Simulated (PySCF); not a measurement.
**Ionisation energy along the 6-electron series**

Calculated with PySCF 2.14 and a two-component X2C-1e Hamiltonian (Gaussian nucleus, no Breit or QED terms), each ion in its own even-tempered basis scaled to its charge; GMP2 freezes nothing and drops the highest virtual spinors. Values in eV. NIST values: (m) measured, (s) semi-empirical, (t) theoretical.

```json
{"ion": "Po⁷⁸⁺", "configuration": "[He] 2s2 2p2", "GHF (spin-free)": "23056.1", "GMP2 (spin-free)": "23056.5", "GHF (screened spin-orbit)": "24904.2", "GMP2 (screened spin-orbit)": "24906.4", "NIST": "24860 ± 120 (t)"}
{"ion": "Rn⁸⁰⁺", "configuration": "[He] 2s2 2p2", "GHF (spin-free)": "24283.9", "GMP2 (spin-free)": "24284.3", "GHF (screened spin-orbit)": "26363.3", "GMP2 (screened spin-orbit)": "26365.4", "NIST": "26310 ± 150 (t)"}
```

Task: Fill in the row of At⁷⁹⁺.

Result: configuration: [He] 2s2 2p2; GHF (spin-free): 23665.4; GMP2 (spin-free): 23665.8; GHF (screened spin-orbit): 25626.2; GMP2 (screened spin-orbit): 25628.3; NIST: 25580 ± 140 (t).
